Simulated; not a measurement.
`[OH][Al]([F])[ZnH]` + `[SiH3]OCS` → `S[CH2][ZnH]` + `[OH][Al]([F])[O][SiH3]`  (redistribution)

Isolated molecules relaxed with PBE0-D4/def2-TZVP; ΔE leaves out vibrations. CCSD(T)/CBS adds triple-zeta CCSD(T) − MP2 to the extrapolated MP2 energy (def2 sets, frozen cores). Functionals use def2-TZVPP. Scalar relativity is left out up to krypton. One conformer a species, not always the lowest.

Task: Is it downhill or uphill in electronic energy at CCSD(T)/CBS, and by how much? (Estimate.)

Result: The calculation gave: Downhill: ΔE = -188.8 kJ/mol.

Task: What do these levels give: revPBE-D4, r2SCAN-D4, B97M-V, B2PLYP, revPBE, HF/def2-QZVPP? (Best estimate.)

Result: The calculation gave: revPBE-D4 -158.7, r2SCAN-D4 -185.3, B97M-V -177.1, B2PLYP -184.8, revPBE -157.6, HF/def2-QZVPP -182.8 kJ/mol.

Largest T1 diagnostic among the species: 0.015.

From PBE to PBE0 (25 % exact exchange), in def2-TZVPP and without D4, ΔE moves by −8.7 kJ/mol. In def2-TZVPP, CCSD(T) changes the Hartree–Fock value by −6.4 kJ/mol (the triples alone add +1.0 kJ/mol) and MP2 changes it by −23.3 kJ/mol.

Wall-clock times of runs on species here (6 to 10 atoms): revPBE-D4/def2-TZVPP single point (4 runs), 1.5 to 2.7 s each; PBE0-D4/def2-TZVP vibrational analysis (4 runs), 81 s to 1.9 min each. They ran on 2 to 4 threads of various Arm Neoverse and Intel Xeon processors. The hosts were shared with other jobs. The program was a development build.
